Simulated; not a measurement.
Reactions of CH6BrGaSi, SMILES `C[SiH2][GaH][Br]`.

Gas-phase electronic energies from the program, PBE0-D4/def2-TZVP geometries. CCSD(T)/CBS is the MP2 limit (def2-TZVPP, def2-QZVPP) plus CCSD(T) − MP2 in def2-TZVPP, frozen cores. This one scheme is used for every species, atoms too. For atomizations the MP2-based limit and the directly extrapolated one differ by several kJ/mol either way, and by 10 to 25 for some Ge, Se and Sn compounds, so smaller differences from it don't rank the levels. Functionals use def2-TZVPP. No spin–orbit coupling; open shells (•) take unrestricted orbitals. Spin–orbit coupling would lower the free atoms: a little for C, Si; clearly for Br, Ga. For Br, Ga, Ge outer-core shells are correlated without core-valence functions, so the limit isn't a true one: a few kJ/mol of doubt a bond, and 10 to 20 or more in all where bonds break to atoms. Scalar relativity is left out up to krypton. One conformer a species, not always the lowest. Close contacts that the SMILES don't draw, and that count in the energies: Cl···B 2.17 Å in `C[SiH2]BCCl`.

| reaction | HF/CBS(def2) (eV) | PBE-D4 (eV) |
| --- | --- | --- |
| `C[SiH2][GaH][Br]` + `OCF` → `C[SiH2][GaH][CH](O)F` + HBr | 2.21 | 1.80 |
| `C[SiH2][GaH][Br]` + `NB(F)Cl` → `[F][GaH][Br]` + `C[SiH2]B(N)Cl` | 0.84 | 0.81 |
| `C[SiH2][GaH][Br]` + H₂ → `C[SiH2][GaH2]` + HBr | 1.30 | 1.38 |
| `C[SiH2][GaH][Br]` + `[F][GeH2][Br]` → `[Br][GaH][Br]` + `C[SiH2][GeH2][F]` | -0.45 | -0.35 |
| `C[SiH2][GaH][Br]` + `OBCCl` → `C[SiH2]BCCl` + `[OH][GaH][Br]` | 1.45 | 1.30 |
| `C[SiH2][GaH][Br]` → `[GaH2][Br]` + `C[SiH]` | 2.38 | 2.77 |
| `C[SiH2][GaH][Br]` → Br• + C• + Ga• + 6 H• + Si• | 24.26 | 31.78 |
| `C[SiH2][GaH][Br]` + `OC(F)(F)F` → `C[SiH2]OC(F)(F)F` + `[GaH2][Br]` | -1.02 | -0.52 |
| `C[SiH2][GaH][Br]` + `[SiH3]OBS` → `[SiH3][O][GaH][Br]` + `C[SiH2]BS` | 0.73 | 0.80 |
| `C[SiH2][GaH][Br]` + `[OH][Al]([SH])[Cl]` → `O[SiH2][GaH][Br]` + `[CH3][Al]([SH])[Cl]` | 0.45 | 0.52 |

Question: Give the CCSD(T)/CBS values in the same order. (Best estimate.)

Answer: Computed: 1.89, 0.80, 1.41, -0.40, 1.27, 2.69, 31.93, -0.73, 0.72, 0.53 eV.

Largest T1 diagnostic: 0.014, for `C[SiH2]BS`.

Wall times of runs on species here (2 to 14 atoms): PBE-D4/def2-TZVPP single point (25 runs), 0.1 to 7 s each on 2 to 4 threads, plus one NVIDIA H100 GPU for 2 of the runs; CCSD(T)/def2-QZVPP single point (3 runs), 0.15 s to 3.9 min each on 2 threads; PBE0-D4/def2-TZVP relaxation (25 runs), 0.15 s to 2.7 min each on 2 to 4 threads, plus one NVIDIA H100 GPU for 2 of the runs; PBE0-D4/def2-TZVP vibrational analysis (23 runs), 0.15 s to 3.1 min each on 2 to 4 threads, plus one NVIDIA H100 GPU for one of the runs. They ran on various AMD EPYC, Arm Neoverse and Intel Xeon processors (where recorded). Some hosts and some GPUs were shared, and the program was a development build.
